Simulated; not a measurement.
Ts XL, 78 electrons, occupied as [Xe] 4f14 5d(3/2: 3, 5/2: 6) 5f(5/2: 1, 7/2: 0) (not the ground configuration). Calculated with a radial shooting solver on a logarithmic mesh with Libxc functionals: Dirac Kohn-Sham, BLYP, spin-unpolarised, spherical densities, finite nucleus; Fermi nuclear charge, rms radius 6.13 fm (estimated from 0.836 A^(1/3) + 0.57 fm).

Spin-orbit splittings of the eigenvalues, e(l+1/2) - e(l-1/2), with zeta = 2 splitting/(2l+1) and mean radii in bohr:

| shell | occ. | splitting (eV) | zeta (eV) | <r> j=l-1/2 | <r> j=l+1/2 |
|---|---|---|---|---|---|
| 2p | 6 | 14030 | 9354 | 0.02800 | 0.04237 |
| 3p | 6 | 3426 | 2284 | 0.09022 | 0.1157 |
| 3d | 10 | 549.4 | 219.8 | 0.09837 | 0.1051 |
| 4p | 6 | 1004 | 669.3 | 0.2049 | 0.2501 |
| 4d | 10 | 154.9 | 61.95 | 0.2405 | 0.2519 |
| 4f | 14 | 46.95 | 13.41 | 0.2297 | 0.2349 |
| 5p | 6 | 328.9 | 219.3 | 0.4042 | 0.4759 |
| 5d | 9 | 50.21 | 20.08 | 0.4854 | 0.5026 |
| 5f | 1 | 14.15 | 4.044 | 0.5149 | 0.5222 |

Cost: the calculation behind this took 0.2 s (wall time) on one thread (processor not recorded).
